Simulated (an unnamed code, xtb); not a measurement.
**Ranking isomers of C4H9GeN**

10 gas-phase structures of C4H9GeN, from a drawn sample of its isomers (lower ones may exist). Each was relaxed with GFN2-xTB; where two conformers were screened, the lower at r2SCAN-D4/def2-SVP is listed:

A. `[H]/N=C/[C@@H]1C[CH2][GeH2]1`, a singlet
B. `C[C@H]([GeH3])CC#N`, a singlet
C. `CC#[C][Ge@H]([CH3])[NH2]`, a singlet
D. `C[C@H](C#N)[CH2][GeH3]`, a singlet
E. `C=NC1[CH2][GeH2][CH2]1`, a singlet
F. `[CH3][GeH2][CH2]CC#N`, a singlet
G. `C=[C]1C[NH][Ge@@H]1[CH3]`, a singlet
H. `C=C1[CH2][GeH]([NH2])[CH2]1`, a singlet
I. `C[CH](C)[GeH2][C]#N`, a singlet
J. `[H]/N=C\[C@@H]1C[CH2][GeH2]1`, a singlet

Question: Which do you expect lowest at r2SCAN-D4/def2-SVP, and how would the others follow?

Answer: Calculated order at r2SCAN-D4/def2-SVP: I (0.0), F (1.0), D (7.1), B (7.7), H (12.3), C (14.1), G (18.2), J (21.5), A (23.3), E (26.1) kcal/mol. Less than 1 kcal/mol parts I and F; D and B, so the order within those pairs means little.

Energies above the lowest of each column, in kcal/mol; the last columns are at B3LYP/def2-SVP geometries and were run for some of them only (a dash: not run or not comparable):

```json
{"structure": "I", "GFN2-xTB": "7.7", "HF/STO-3G": "0.0", "r2SCAN-D4/def2-SVP": "0.0", "B3LYP/def2-SVP": "0.0", "CCSD(T)/def2-SVP + ΔMP2/def2-TZVPP": "0.0"}
{"structure": "F", "GFN2-xTB": "4.3", "HF/STO-3G": "10.0", "r2SCAN-D4/def2-SVP": "1.0", "B3LYP/def2-SVP": "0.9", "CCSD(T)/def2-SVP + ΔMP2/def2-TZVPP": "2.8"}
{"structure": "D", "GFN2-xTB": "0.0", "HF/STO-3G": "15.2", "r2SCAN-D4/def2-SVP": "7.1", "B3LYP/def2-SVP": "6.8", "CCSD(T)/def2-SVP + ΔMP2/def2-TZVPP": "9.6"}
{"structure": "B", "GFN2-xTB": "1.4", "HF/STO-3G": "17.1", "r2SCAN-D4/def2-SVP": "7.7", "B3LYP/def2-SVP": "7.3", "CCSD(T)/def2-SVP + ΔMP2/def2-TZVPP": "10.4"}
{"structure": "H", "GFN2-xTB": "10.8", "HF/STO-3G": "37.9", "r2SCAN-D4/def2-SVP": "12.3", "B3LYP/def2-SVP": "14.8", "CCSD(T)/def2-SVP + ΔMP2/def2-TZVPP": "–"}
{"structure": "C", "GFN2-xTB": "15.5", "HF/STO-3G": "33.7", "r2SCAN-D4/def2-SVP": "14.1", "B3LYP/def2-SVP": "14.1", "CCSD(T)/def2-SVP + ΔMP2/def2-TZVPP": "–"}
{"structure": "G", "GFN2-xTB": "14.7", "HF/STO-3G": "39.6", "r2SCAN-D4/def2-SVP": "18.2", "B3LYP/def2-SVP": "–", "CCSD(T)/def2-SVP + ΔMP2/def2-TZVPP": "–"}
{"structure": "J", "GFN2-xTB": "15.4", "HF/STO-3G": "45.4", "r2SCAN-D4/def2-SVP": "21.5", "B3LYP/def2-SVP": "–", "CCSD(T)/def2-SVP + ΔMP2/def2-TZVPP": "–"}
{"structure": "A", "GFN2-xTB": "15.1", "HF/STO-3G": "46.4", "r2SCAN-D4/def2-SVP": "23.3", "B3LYP/def2-SVP": "–", "CCSD(T)/def2-SVP + ΔMP2/def2-TZVPP": "–"}
{"structure": "E", "GFN2-xTB": "14.7", "HF/STO-3G": "44.5", "r2SCAN-D4/def2-SVP": "26.1", "B3LYP/def2-SVP": "–", "CCSD(T)/def2-SVP + ΔMP2/def2-TZVPP": "–"}
```

CCSD(T)/def2-SVP + ΔMP2/def2-TZVPP puts I lowest of those it was run on; GFN2-xTB picks D. Flexible structures stand in one conformer each, not always the lowest. Frequencies (GFN2-xTB) were run for B, D, F, I alone. ΔMP2 is the change of the MP2 energy from the smaller to the larger basis.

Over these structures GFN2-xTB departs from r2SCAN-D4/def2-SVP by 4.7 kcal/mol on average once a common shift is removed. The r2SCAN-D4/def2-SVP energy: about 2 s on a shared host (unnamed code).

Hardware used for the timed runs behind this: 4 threads of Arm Neoverse V1. The machines were shared, and the unnamed code was a development build.
